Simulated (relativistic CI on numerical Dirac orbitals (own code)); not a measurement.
# Crystal-field levels of Bh3+, 6d4

Calculated by Dirac-Coulomb-Breit CI, separate exchange-only KLI orbitals for each configuration, QED by a radiative potential, valence Slater integrals scaled by 0.85, one configuration in a parametric crystal field (own radial code).

Field parameters in Wybourne normalisation: D3d B²₀ = −7Dσ, B⁴₀ = −14Dq − 21Dτ, B⁴₃ = −14√(10/7) Dq. The field is a parameter set, without covalency.

S is read from ⟨S²⟩ = S(S + 1).

Levels (cm⁻¹, degeneracy): 0 (1), 6174 (1), 7343 (2), 10720 (1), 10857 (2), 11509 (2), 18737 (1), 19523 (2), 20783 (2), 21337 (1), 22002 (2), 22380 (1).

(1) Which field gives this pattern?
A. D3d, 10Dq = 25000, Dσ = -110, Dτ = -210 cm⁻¹
B. D3d, 10Dq = 25000, Dσ = -1200, Dτ = -210 cm⁻¹
C. D3d, 10Dq = 25000, Dσ = 550, Dτ = -210 cm⁻¹
D. D3d, 10Dq = 25000, Dσ = -980, Dτ = -210 cm⁻¹

Results:

(1) D. D3d, 10Dq = 25000, Dσ = -980, Dτ = -210 cm⁻¹, ground level with S = 1.09.
